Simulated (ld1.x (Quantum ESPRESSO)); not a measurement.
# Scattering properties, TM potential for polonium

```
Element                 : polonium (Po)
Generator               : ld1.x (Quantum ESPRESSO) 7.5
Type                    : norm-conserving Troullier–Martins (Kleinman–Bylander form)
Functional              : PBE
Relativity              : scalar-relativistic
Frozen core             : [Xe] 4f14
Valence charge          : 16
Reference configuration : 5d10 6s2 6p4
Partial waves           : 6s (bound): rc 1.90 bohr; 6p (bound): rc 2.45 bohr; 5d (bound): rc 1.70 bohr
Local potential         : all-electron potential smoothed inside 1.40 bohr (lloc = -2)
Core correction         : none
```

The phase is arctan(r·u′/u) with u = r·R(r), unwrapped; energies in Ry, scanned from -4 to 5 Ry. A pole is an energy at which the radial function vanishes at the test radius. The pseudo phase is shifted by a multiple of π to meet the all-electron one at the reference energy, and phase errors are pseudo minus all-electron; the curves can meet again beyond the range given. Levels narrower than the energy grid can be missing from the lists of poles.

| channel | radius (bohr) | reference energy (Ry) | poles, all-electron | poles, pseudo | unbroken range about the reference energy with phases within 0.05 rad | phase error 1 Ry above the reference energy (rad) |
| --- | --- | --- | --- | --- | --- | --- |
| s | 2.65 | -1.24 | -0.33 | -3.18, -0.33 | -3.1 to 2.9 | +0.001 |
| p | 2.65 | -0.41 | 1.41 | 0.74, 1.91 | below 0.5 | -0.057 |
| d | 2.65 | -2.44 | -2.37, 4.13 | -2.37, 4.15 | the whole range | +0.000 |

Note: ghost state, extra bound levels that the all-electron valence spectrum of the same l lacks: s at -43.5 eV. A true bound ghost makes a file unfit for plane-wave use.

Phases in the d channel:

```
E (Ry)  all-electron  pseudo
 -4.00         1.369   1.369
 -3.52         1.349   1.349
 -3.04         1.309   1.309
 -2.56         0.874   0.874
 -2.08        -1.742  -1.742
 -1.60        -1.807  -1.807
 -1.12        -1.856  -1.855
 -0.64        -1.916  -1.916
 -0.16        -2.008  -2.008
  0.32        -2.180  -2.178
  0.80        -2.584  -2.579
  1.28        -3.483  -3.472
  1.76        -4.156  -4.150
  2.24        -4.421  -4.418
  2.72        -4.548  -4.546
  3.20        -4.623  -4.621
  3.68        -4.675  -4.673
  4.16        -4.715  -4.713
  4.64        -4.749  -4.747
```

The phases are scanned on a grid, which can step over a narrow ghost, so a range of agreement may be shorter than given.

Run time: the calculation behind this took 2.6 s (wall time) on one thread (processor not recorded).
